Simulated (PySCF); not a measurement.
Several orderings of computed values.

Each SMILES stands for a single optimised conformer of the isolated species, non-relativistic unless stated; the electronic structure was computed with PySCF and density fitting.

Dipoles, sizes and rotational constants follow the conformer. The torsions of the flexible species, by atom-mapped SMILES:
- `[CH:1]#[C:2][SiH2:3][S:4][c:5]1[cH:6][cH:7][cH:8][cH:9][cH:10]1`: C2–Si3–S4–C5 63°, Si3–S4–C5–C6 -5°
- `[CH2:1]=[CH:2]/[C:3]([CH3:4])=[N:5]\[CH2:6][CH3:7]`: C1–C2–C3–C4 0°, C3–N5–C6–C7 180°
- `[N:1]#[C:2][CH2:3][C@H:4]1[CH2:5][CH:6]=[CH:7][S:8]1`: C2–C3–C4–C5 65°
- `[CH3:1][CH:2]([CH3:3])[CH2:4][CH2:5][SiH:6]([SiH3:7])[SiH3:8]`: C1–C2–C4–C5 -173°, C2–C4–C5–Si6 60°, C4–C5–Si6–Si7 41°
- `[CH3:1][C:2]#[C:3][CH2:4][CH2:5][NH:6][CH3:7]`: C3–C4–C5–N6 179°, C4–C5–N6–C7 69°
- `[CH3:1][CH2:2][CH2:3][C:4]1[CH2:5][C@H:6]1[CH3:7]`: C1–C2–C3–C4 179°, C2–C3–C4–C5 159°
- `[CH3:1][CH2:2][N:3]([PH-:4])[CH2:5][CH3:6]`: C1–C2–N3–P4 71°, C2–N3–C5–C6 -159°, H–P4–N3–C2 115°

The conformers of `C=CN1CCCC1`, `CC[C@@H]1C=CCN1` and `C[C@H](N)C/C=N/[SiH2]O` aren't listed.

Question: Rank by dipole moment, lowest first (PBE0/pcSseg-1 at GFN2-xTB geometries).
A. `N#CC[C@H]1CC=CS1`
B. `C=C/C(C)=N\CC`
C. `C#C[SiH2]SC1=CC=CC=C1`
D. `[SiH]([SiH3])([SiH3])CCC(C)C`

Answer: D (0.99 D), C (1.67 D), B (1.95 D), A (2.90 D).

Q: By how much do the two ends of that ranking differ?

A: By 1.91 D, between `N#CC[C@H]1CC=CS1` and `CC(C)CC[SiH]([SiH3])[SiH3]`.

Question: Rank by HOMO energy, highest first (PBE0/pcSseg-1 at GFN2-xTB geometries).
A. `C#C[SiH2]Sc1ccccc1`
B. `C=C/C(C)=N\CC`
C. `CC(C)CC[SiH]([SiH3])[SiH3]`
D. `CC#CCCNC`
E. `C1CCCN1C=C`

Answer: E (-5.27 eV), D (-6.21 eV), A (-6.42 eV), B (-6.80 eV), C (-8.13 eV).

Q: Give the two extremes of that set in hartree.

A: `CC(C)CC[SiH]([SiH3])[SiH3]`: -0.299 Eh; `C=CN1CCCC1`: -0.194 Eh.

Question: Rank by smallest rotational constant, highest first (GFN2-xTB).
A. `CCN([PH-])CC`
B. `N#Cc1cn[n-]c1F`
C. `CC#CCCNC`
D. `CCC[C]1C[C@H]1C` [radical]
E. `C#C[SiH2]Sc1ccccc1`
F. `C=C/C(C)=N\CC`

Answer: A (1.558 GHz), B (1.291 GHz), F (1.163 GHz), D (1.090 GHz), C (0.850 GHz), E (0.516 GHz).

Question: Rank by HOMO–LUMO gap, highest first (PBE0/pcSseg-1 at GFN2-xTB geometries).
A. `[C@@H]1(CC)C=CCN1`
B. `C=C/C(C)=N\CC`
C. `N#CC[C@H]1CC=CS1`
D. `C#C[SiH2]Sc1ccccc1`
E. `C[C@H](N)C/C=N/[SiH2]O`
F. `C=CN1CCCC1`
G. `C([SiH]([SiH3])[SiH3])CC(C)C`

Answer: G (7.77 eV), A (6.91 eV), F (6.48 eV), C (6.26 eV), E (6.01 eV), D (5.79 eV), B (5.51 eV).

Q: By how much do the two ends of that ranking differ?

A: By 2.26 eV, between `CC(C)CC[SiH]([SiH3])[SiH3]` and `C=C/C(C)=N\CC`.

Timing: 11 timed runs behind this (inputs of 9 to 26 atoms) took 13 s to 3.2 min of wall time each (median 29 s), on one thread of various Arm Neoverse and Intel Xeon processors (where recorded). Some hosts were shared, so the times are rough.
